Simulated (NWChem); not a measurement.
System: C$_{4}$H$_{5}$NO; SMILES C1(C=O)=NCC1

NWChem input:

```
start job
memory heap 200 mb stack 900 mb global 1100 mb
geometry units angstroms
  O      2.266912     0.440319     0.004948
  C      1.405391    -0.331156     0.338667
  C     -0.021768    -0.148529     0.080113
  N     -0.990154    -0.937535     0.411761
  C     -1.983736    -0.045159    -0.193301
  C     -0.837874     0.909632    -0.597478
  H      1.626756    -1.268043     0.883364
  H     -2.522575    -0.524991    -1.008652
  H     -2.693060     0.335149     0.539892
  H     -0.664768     1.026019    -1.664996
  H     -0.835147     1.885626    -0.117411
end
basis spherical
  * library def2-svp
end
dft
  xc pbe0
  iterations 150
end
driver
  maxiter 120
end
task dft optimize
task dft freq
```

Output (shortened):

```
             Northwest Computational Chemistry Package (NWChem) 7.3.0
             --------------------------------------------------------

 CS  symmetry detected

                             Geometry "geometry" -> ""
                             -------------------------

 Output coordinates in angstroms (scale by  1.889725989 to convert to a.u.)

  No.       Tag          Charge          X              Y              Z
 ---- ---------------- ---------- -------------- -------------- --------------
    1 O                    8.0000     0.31561770    -2.34126800     0.00000000
    2 C                    6.0000    -0.50400834    -1.45980692     0.00000000
    3 C                    6.0000    -0.19122467    -0.03181813     0.00000000
    4 N                    7.0000    -1.02309837     0.95726148     0.00000000
    5 C                    6.0000     0.06985697     1.93454791     0.00000000
    6 C                    6.0000     1.07840694     0.76373127     0.00000000
    7 H                    1.0000    -1.59160694    -1.66126118     0.00000000
    8 H                    1.0000     0.05839229     2.56185168    -0.88978852
    9 H                    1.0000     0.05839229     2.56185168     0.88978852
   10 H                    1.0000     1.69669197     0.66347331    -0.88923739
   11 H                    1.0000     1.69669197     0.66347331     0.88923739

 Effective nuclear repulsion energy (a.u.)     213.7207043881

      Symmetry information
      --------------------

 Group name             Cs
 Group number              2
 Group order               2
 No. of unique centers     9

                                Z-matrix (autoz)
                                --------

 Units are Angstrom for bonds and degrees for angles

      Type          Name      I     J     K     L     M      Value
      ----------- --------  ----- ----- ----- ----- ----- ----------
    1 Stretch                  1     2                       1.20364
    2 Stretch                  2     3                       1.46184
    3 Stretch                  2     7                       1.10610
    4 Stretch                  3     4                       1.29240
    5 Stretch                  3     6                       1.49829
    6 Stretch                  4     5                       1.46617
    7 Stretch                  5     6                       1.54531
    8 Stretch                  5     8                       1.08874
    9 Stretch                  5     9                       1.08874
   10 Stretch                  6    10                       1.08769
   11 Stretch                  6    11                       1.08769
   12 Bend                     1     2     3               124.72697
   13 Bend                     1     2     7               122.42432
   14 Bend                     2     3     4               127.57938
   15 Bend                     2     3     6               134.42603
   16 Bend                     3     2     7               112.84871
   17 Bend                     3     4     5                91.73629
   18 Bend                     3     6     5                81.32935
   19 Bend                     3     6    10               115.64194
   20 Bend                     3     6    11               115.64194
   21 Bend                     4     3     6                97.99459
   22 Bend                     4     5     6                88.93976
   23 Bend                     4     5     8               112.09868
   24 Bend                     4     5     9               112.09868
   25 Bend                     5     6    10               116.15682
   26 Bend                     5     6    11               116.15682
   27 Bend                     6     5     8               116.32188
   28 Bend                     6     5     9               116.32188
   29 Bend                     8     5     9               109.62307
   30 Bend                    10     6    11               109.67981
   31 Torsion                  1     2     3     4         180.00000
   32 Torsion                  1     2     3     6           0.00000
   33 Torsion                  2     3     4     5         180.00000
   34 Torsion                  2     3     6     5         180.00000
   35 Torsion                  2     3     6    10          65.07458
   36 Torsion                  2     3     6    11         -65.07458
   37 Torsion                  3     4     5     6           0.00000
   38 Torsion                  3     4     5     8         118.10820
   39 Torsion                  3     4     5     9        -118.10820
   40 Torsion                  3     6     5     4           0.00000
   41 Torsion                  3     6     5     8        -114.24487
   42 Torsion                  3     6     5     9         114.24487
   43 Torsion                  4     3     2     7           0.00000
   44 Torsion                  4     3     6     5           0.00000
   45 Torsion                  4     3     6    10        -114.92542
   46 Torsion                  4     3     6    11         114.92542
   47 Torsion                  4     5     6    10         114.38071
   48 Torsion                  4     5     6    11        -114.38071
   49 Torsion                  5     4     3     6           0.00000
   50 Torsion                  6     3     2     7         180.00000
   51 Torsion                  8     5     6    10           0.13583
   52 Torsion                  8     5     6    11         131.37442
   53 Torsion                  9     5     6    10        -131.37442
   54 Torsion                  9     5     6    11          -0.13583

                           NWChem Geometry Optimization
                           ----------------------------

 maximum gradient threshold         (gmax) =   0.000450
 rms gradient threshold             (grms) =   0.000300
 maximum cartesian step threshold   (xmax) =   0.001800
 rms cartesian step threshold       (xrms) =   0.001200
 fixed trust radius                (trust) =   0.300000
 source of zmatrix                         =   autoz

          -------------------
          Energy Minimization
          -------------------

 Using diagonal initial Hessian
 Scaling for Hessian diagonals: bonds = 1.00  angles = 0.25  torsions = 0.10

          --------
          Step   0

                                 NWChem DFT Module
                                 -----------------

 Summary of "ao basis" -> "ao basis" (spherical)
 ------------------------------------------------------------------------------
       Tag                 Description            Shells   Functions and Types
 ---------------- ------------------------------  ------  ---------------------
 O                          def2-svp                 6       14   3s2p1d
 C                          def2-svp                 6       14   3s2p1d
 N                          def2-svp                 6       14   3s2p1d
 H                          def2-svp                 3        5   2s1p

      Symmetry analysis of basis
      --------------------------

        a'         74
        a"         35

            General Information
            -------------------
          SCF calculation type: DFT
          Wavefunction type:  closed shell.
          No. of atoms     :    11
          No. of electrons :    44
           Alpha electrons :    22
            Beta electrons :    22
          Charge           :     0
          Spin multiplicity:     1
          Use of symmetry is: on ; symmetry adaption is: on
          Maximum number of iterations: 150
          AO basis - number of functions:   109
                     number of shells:    51
          Convergence on energy requested:  1.00D-06
          Convergence on density requested:  1.00D-05
          Convergence on gradient requested:  5.00D-04

              XC Information
              --------------
                         PBE0 Method XC Functional
                     Hartree-Fock (Exact) Exchange  0.250
          PerdewBurkeErnzerhof Exchange Functional  0.750
            Perdew 1991 LDA Correlation Functional  1.000 local
           PerdewBurkeErnz. Correlation Functional  1.000 non-local

             Grid Information
             ----------------
          Grid used for XC integration:  medium
          Radial quadrature: Mura-Knowles
          Angular quadrature: Lebedev.
          Tag              B.-S. Rad. Rad. Pts. Rad. Cut. Ang. Pts.
          ---              ---------- --------- --------- ---------
          O                   0.60       49          12.0       434
          C                   0.70       49          11.0       434
          N                   0.65       49           8.0       434
          H                   0.35       45          12.0       434
          Grid pruning is: on
          Number of quadrature shells:   429
          Spatial weights used:  Erf1

      Superposition of Atomic Density Guess
      -------------------------------------

 Sum of atomic energies:        -281.93097262

      Non-variational initial energy
      ------------------------------

 Total energy =    -285.641039
 1-e energy   =    -804.867653
 2-e energy   =     305.505909
 HOMO         =      -0.298164
 LUMO         =      -0.106716

      Symmetry analysis of molecular orbitals - initial
      -------------------------------------------------

  Numbering of irreducible representations:

     1 a'          2 a"

  Orbital symmetries:

     1 a'          2 a'          3 a'          4 a'          5 a'
     6 a'          7 a'          8 a'          9 a'         10 a'
    11 a'         12 a'         13 a"         14 a'         15 a'
    16 a"         17 a'         18 a"         19 a'         20 a"
    21 a'         22 a'         23 a"         24 a"         25 a'
    26 a'         27 a'         28 a"         29 a'         30 a'
    31 a"         32 a'

   convergence    iter        energy       DeltaE   RMS-Dens  Diis-err
 ---------------- ----- ----------------- --------- --------- ---------
 d= 0,ls=0.0,diis     1   -284.6719292887 -4.98D+02  1.92D-02  1.03D+00
 d= 0,ls=0.0,diis     2   -284.4094686264  2.62D-01  1.33D-02  3.85D+00
 d= 0,ls=0.0,diis     3   -284.7993325847 -3.90D-01  2.09D-03  2.77D-02
 d= 0,ls=0.0,diis     4   -284.7997432367 -4.11D-04  1.19D-03  2.28D-02
 d= 0,ls=0.0,diis     5   -284.8019891230 -2.25D-03  3.35D-04  2.66D-03
  Resetting Diis
 d= 0,ls=0.0,diis     6   -284.8022847513 -2.96D-04  6.19D-05  6.52D-05
 d= 0,ls=0.0,diis     7   -284.8022920499 -7.30D-06  3.85D-05  5.73D-06
 d= 0,ls=0.0,diis     8   -284.8022914324  6.18D-07  2.22D-05  1.09D-05
 d= 0,ls=0.0,diis     9   -284.8022927197 -1.29D-06  4.27D-06  5.18D-07
 d= 0,ls=0.0,diis    10   -284.8022927707 -5.09D-08  8.67D-07  4.71D-09

         Total DFT energy =     -284.802292770667
      One electron energy =     -808.796313109587
           Coulomb energy =      348.957676308141
    Exchange-Corr. energy =      -38.684360357280
 Nuclear repulsion energy =      213.720704388059

 Numeric. integr. density =       43.999979773135

                  Occupations of the irreducible representations
                  ----------------------------------------------

                     irrep           alpha         beta
                     --------     --------     --------
                     a'               18.0         18.0
                     a"                4.0          4.0

                       DFT Final Molecular Orbital Analysis
                       ------------------------------------

[...]

      ----------------------
      Optimization converged
      ----------------------

  Step       Energy      Delta E   Gmax     Grms     Xrms     Xmax
  ---- ---------------- -------- -------- -------- -------- --------
@    4    -284.80378284 -1.1D-06  0.00020  0.00004  0.00046  0.00114
                                     ok       ok       ok       ok

                                Z-matrix (autoz)
                                --------

 Units are Angstrom for bonds and degrees for angles

[...]

 Rotational Constants
 --------------------
 A=   0.362418 cm-1  (  0.521427 K)
 B=   0.085905 cm-1  (  0.123596 K)
 C=   0.071344 cm-1  (  0.102646 K)

 Temperature                      =   298.15K
 frequency scaling parameter      =   1.0000

 Zero-Point correction to Energy  =   53.410 kcal/mol  (  0.085115 au)
 Thermal correction to Energy     =   56.886 kcal/mol  (  0.090653 au)
 Thermal correction to Enthalpy   =   57.478 kcal/mol  (  0.091597 au)

 Total Entropy                    =   74.773 cal/mol-K
   - Translational                =   39.146 cal/mol-K (mol. weight =  83.0371)
   - Rotational                   =   26.076 cal/mol-K (symmetry #  =        1)
   - Vibrational                  =    9.551 cal/mol-K

 Cv (constant volume heat capacity) =   18.854 cal/mol-K
   - Translational                  =    2.979 cal/mol-K
   - Rotational                     =    2.979 cal/mol-K
   - Vibrational                    =   12.895 cal/mol-K

[normal modes left out]

 ----------------------------------------------------------------------------
 Normal Eigenvalue ||           Projected Infra Red Intensities
  Mode   [cm**-1]  || [atomic units] [(debye/angs)**2] [(KM/mol)] [arbitrary]
 ------ ---------- || -------------- ----------------- ---------- -----------
    1       -0.000 ||    0.000069           0.002         0.068       0.050
    2       -0.000 ||    0.000198           0.005         0.193       0.144
    3        0.000 ||    0.000370           0.009         0.361       0.269
    4        0.000 ||    0.000074           0.002         0.072       0.053
    5        0.000 ||    0.001350           0.031         1.316       0.980
    6        0.000 ||    0.000729           0.017         0.711       0.529
    7      131.331 ||    0.005715           0.132         5.572       4.147
    8      192.117 ||    0.017263           0.398        16.829      12.527
    9      261.766 ||    0.015806           0.365        15.409      11.470
   10      400.049 ||    0.000008           0.000         0.008       0.006
   11      545.546 ||    0.001396           0.032         1.361       1.013
   12      741.079 ||    0.035940           0.829        35.036      26.080
   13      758.985 ||    0.001927           0.044         1.878       1.398
   14      926.622 ||    0.006404           0.148         6.243       4.647
   15      965.145 ||    0.006516           0.150         6.352       4.729
   16      986.875 ||    0.000076           0.002         0.074       0.055
   17     1025.701 ||    0.006634           0.153         6.467       4.814
   18     1065.209 ||    0.000102           0.002         0.100       0.074
   19     1105.524 ||    0.001116           0.026         1.088       0.810
   20     1151.716 ||    0.000132           0.003         0.129       0.096
   21     1196.256 ||    0.028948           0.668        28.220      21.006
   22     1256.761 ||    0.004115           0.095         4.012       2.986
   23     1364.952 ||    0.002479           0.057         2.417       1.799
   24     1393.341 ||    0.007160           0.165         6.979       5.195
   25     1425.136 ||    0.008213           0.189         8.007       5.960
   26     1463.398 ||    0.007897           0.182         7.698       5.730
   27     1706.791 ||    0.007668           0.177         7.475       5.564
   28     1864.263 ||    0.174349           4.022       169.964     126.516
   29     2956.962 ||    0.083956           1.937        81.844      60.922
   30     3080.678 ||    0.015420           0.356        15.032      11.189
   31     3099.541 ||    0.004100           0.095         3.997       2.975
   32     3145.996 ||    0.004945           0.114         4.821       3.589
   33     3167.239 ||    0.003690           0.085         3.597       2.677
 ----------------------------------------------------------------------------
```

Level: PBE0/def2-SVP.
